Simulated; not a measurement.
Results of a calculation; reference values are marked as such.
The mean radii <r> (bohr) of the occupied orbitals of an atom or ion are listed with their occupations. Level of theory: Dirac Kohn-Sham, PBE, spin-unpolarised, spherical densities, finite nucleus; Fermi nuclear charge, rms radius of each element as measured or else 0.836 A^(1/3) + 0.57 fm (a radial shooting solver on a logarithmic mesh with Libxc functionals).

orbital  occ.      <r>
1s1/2       2  0.01366
2s1/2       2  0.05656
2p1/2       2  0.04577
2p3/2       4  0.05599
3s1/2       2   0.1472
3p1/2       2   0.1382
3p3/2       4   0.1566
3d3/2       4   0.1351
3d5/2       6   0.1405
4s1/2       2   0.3200
4p1/2       2   0.3182
4p3/2       4   0.3547
4d3/2       4   0.3514
4d5/2       6   0.3623
4f5/2       6   0.3515
4f7/2       8   0.3569
5s1/2       2   0.6653
5p1/2       2   0.6909
5p3/2       4   0.7664
5d3/2       4   0.8483
5d5/2       6   0.8729
6s1/2       2    1.350
6p1/2       1    1.447
6p3/2       2    1.582

Name the element and its charge. Open shells, if any, are shared by 2j + 1.

Answer. Z = 92, uranium, charge +9: U9+ in [Hg] 6p3. The 1s radius gives Z: for a bare nucleus <r> = (2 gamma + 1)/(2Z) with gamma = sqrt(1 - (Z/c)^2), 0.01349 bohr for Z = 92, and screening makes it slightly larger (0.01366 here). The occupations add up to 83, and the charge is Z minus that.

Time and hardware: the run behind this took 0.18 s of wall time on one thread (processor not recorded).
